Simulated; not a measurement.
The numbers below are computed, except where a source is named.
Species: Pa XI. Configuration: [Hg] 6p1.

Code: a radial shooting solver on a logarithmic mesh with Libxc functionals. Model: scalar-relativistic Kohn-Sham, SCAN, spin-polarised, spherical densities, finite nucleus; open shells are filled with parallel spins first (spin-orbit coupling, left out, can overturn this in heavy ions); meta-GGA in the generalised Kohn-Sham scheme; Fermi nuclear charge, rms radius 5.6995 fm.

Energy parts (Ry):
| part | energy |
|---|---|
| total | -54343.2970 |
| kinetic | 63560.3925 |
| electron-nucleus | -136413.7065 |
| Hartree | 19428.5129 |
| exchange-correlation | -918.4960 |

Orbitals (lengths in bohr, moments of r in powers of bohr; <r^-3> diverges for s and p1/2; r(max) is where P^2 peaks):
| orbital | occ. | eigenvalue (Ry) | <r^-3> | <r> | <1/r> | r(max) |
|---|---|---|---|---|---|---|
| 1s up | 1 | -8316.641 | - | 0.01388 | 120.2 | 0.008288 |
| 1s down | 1 | -8316.636 | - | 0.01388 | 120.2 | 0.008288 |
| 2s up | 1 | -1559.610 | - | 0.05824 | 28.36 | 0.04909 |
| 2s down | 1 | -1559.607 | - | 0.05824 | 28.36 | 0.04909 |
| 2p up | 3 | -1302.662 | 45370 | 0.05412 | 23.82 | 0.04184 |
| 2p down | 3 | -1302.657 | 45370 | 0.05412 | 23.82 | 0.04184 |
| 3s up | 1 | -401.1565 | - | 0.1502 | 10.47 | 0.1388 |
| 3s down | 1 | -401.1530 | - | 0.1502 | 10.47 | 0.1388 |
| 3p up | 3 | -329.3014 | 10970 | 0.1542 | 9.188 | 0.1413 |
| 3p down | 3 | -329.2975 | 10970 | 0.1542 | 9.188 | 0.1413 |
| 3d up | 5 | -265.5636 | 1228 | 0.1403 | 8.526 | 0.1157 |
| 3d down | 5 | -265.5592 | 1228 | 0.1403 | 8.526 | 0.1157 |
| 4s up | 1 | -109.6999 | - | 0.3257 | 4.559 | 0.3096 |
| 4s down | 1 | -109.6956 | - | 0.3257 | 4.559 | 0.3096 |
| 4p up | 3 | -86.11197 | 2867 | 0.3500 | 4.029 | 0.3300 |
| 4p down | 3 | -86.10810 | 2867 | 0.3500 | 4.029 | 0.3300 |
| 4d up | 5 | -61.85208 | 292.6 | 0.3638 | 3.638 | 0.3334 |
| 4d down | 5 | -61.84639 | 292.6 | 0.3638 | 3.638 | 0.3334 |
| 4f up | 7 | -36.11048 | 64.87 | 0.3617 | 3.290 | 0.2909 |
| 4f down | 7 | -36.10259 | 64.89 | 0.3616 | 3.291 | 0.2909 |
| 5s up | 1 | -32.01216 | - | 0.6804 | 2.045 | 0.6458 |
| 5s down | 1 | -32.01294 | - | 0.6811 | 2.043 | 0.6459 |
| 5p up | 3 | -24.72773 | 672.6 | 0.7610 | 1.779 | 0.7157 |
| 5p down | 3 | -24.73578 | 671.0 | 0.7614 | 1.778 | 0.7162 |
| 5d up | 5 | -16.80514 | 57.76 | 0.8828 | 1.495 | 0.8055 |
| 5d down | 5 | -16.79466 | 57.96 | 0.8808 | 1.498 | 0.8058 |
| 6s up | 1 | -12.36593 | - | 1.375 | 0.9657 | 1.318 |
| 6s down | 1 | -12.26206 | - | 1.370 | 0.9726 | 1.318 |
| 6p up | 1 | -10.15340 | 168.0 | 1.559 | 0.8402 | 1.502 |

The highest occupied level is 6p up at -138.14 eV. For comparison, the ionisation energy in NIST's Atomic Spectra Database is 153 eV (theoretical). In exact Kohn-Sham theory the highest level is minus the ionisation energy, but local and semilocal functionals leave it too shallow, through self-interaction and a potential that decays too fast; potentials with the right tail come closer. Summed over all electrons, <r^2> = 25.79 bohr^2, which gives a Langevin (diamagnetic) susceptibility term of -20.4 x 10^-6 cm^3/mol. The density falls to 0.001 e/bohr^3 at r = 2.70 bohr. The spin density at the nucleus is -15.04 e/bohr^3 (1s -1.17, 2s 0.49, 3s 2.37, 4s 3.66, 5s 15.70, 6s -36.09). Spin moment in Bohr magnetons: 1.

Empty levels of this run are not shown, since the potential may be unsettled where no density lies.

The run behind this took 0.25 s of wall time on one thread (processor not recorded).
